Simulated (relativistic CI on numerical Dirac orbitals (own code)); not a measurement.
Method of calculation: Dirac-Coulomb-Breit CI, separate exchange-only KLI orbitals for each configuration, QED by a radiative potential, unscaled Slater integrals (own radial code, finite nucleus).

The strongest absorption lines from the ground level of an ion, among the configurations computed and to levels below about 1150 eV (vacuum wavelength in nm, gf): 1.1132 (0.00012), 1.1184 (2e-05), 1.1188 (1.5e-05), 1.1287 (2.8e-05), 2.1271 (2.2).

Q: Which ion is it?
A. Hs49+
B. Og61+
C. Og57+
D. Og59+

A: D. Og59+ has 59 electrons and the ground level 4s²4p⁶4d¹⁰4f¹³ ²F°7/2; the strongest line goes to 4s²4p⁶4d⁹4f¹⁴ ²D5/2. The pattern of lines fixes the number of electrons, and along that sequence the line energies rise steadily with the charge (about as its square where n changes within one kind of shell, about linearly where n is kept but much faster in heavy ions where fine structure, which grows about as Z⁴, sets the gap, and irregularly where shells cross), which fixes Z. Configurations outside the model, such as inner-shell arrays, can give stronger lines. At this charge energies of transitions that change n are usually good to better than 1 %, and those within a shell (Δn = 0) to a few per cent.

LS names give the leading component of a level, which can be under half, so a name can repeat, a term be missing and a line seem to break the LS rules.

Run time: the run behind this took 1.6 s on one thread (processor not recorded).
